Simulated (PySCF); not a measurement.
# One molecule, a ladder of functionals, a line

Molecule: SMILES F[C@@H]([GeH3])Br, CH$_{4}$BrFGe.

Atoms are numbered as in `[F:1][C@@H:2]([GeH3:3])[Br:4]` (H(Xn): hydrogen on atom n).

GIAO shieldings (ppm, equivalent atoms averaged) in PySCF 2.14 on the PBE0-D3(BJ)/def2-SVP geometry, basis pcSseg-2, gas phase, non-relativistic:

```csv
functional,exact exchange (%),σ(F1),σ(C2),σ(Ge3),σ(Br4)
BLYP,0,326.4,59.3,1455.4,1872.8
BP86,0,330.5,65.6,1471.9,1916.2
PBE,0,329.8,66.0,1482.6,1923.1
PBE0,25,354.6,77.8,1533.3,2024.4
mPW1PW91,25,355.1,76.9,1526.5,2019.1
BHandHLYP,50,371.4,82.3,1559.2,2069.5
HF,100,402.8,102.4,1660.5,2251.6
```

Problem. Fit each shielding as a line in the percentage of exact exchange.

Solution. σ(F1) = 331.6 + 0.75 x (rms 3.6 ppm); σ(C2) = 64.8 + 0.38 x (rms 2.8 ppm); σ(Ge3) = 1473.4 + 1.88 x (rms 9.9 ppm); σ(Br4) = 1913.1 + 3.43 x (rms 20.9 ppm). The functionals also differ in their semilocal parts, which the line can't hold; Hartree–Fock has no correlation at all.

Problem. What does the line predict for B3LYP (20 %), and what does the run give?

Solution. σ(F1): 346.6 predicted, 347.1 computed; σ(C2): 72.4 predicted, 69.2 computed; σ(Ge3): 1511.0 predicted, 1497.0 computed; σ(Br4): 1981.7 predicted, 1956.4 computed ppm.

Cost: 8 timed runs behind this (inputs of 8 atoms) needed 36 to 64 s of wall time each (median 47 s), on one thread of Arm Neoverse N1 or Arm Neoverse V1. Among them: HF/pcSseg-2 NMR shielding, 36 s; mPW1PW91/pcSseg-2 NMR shielding, 41 s; BP86/pcSseg-2 NMR shielding, 63 s; BLYP/pcSseg-2 NMR shielding, 64 s. Each time covers all that its run computed. The hosts were shared with other jobs, which can slow a run.
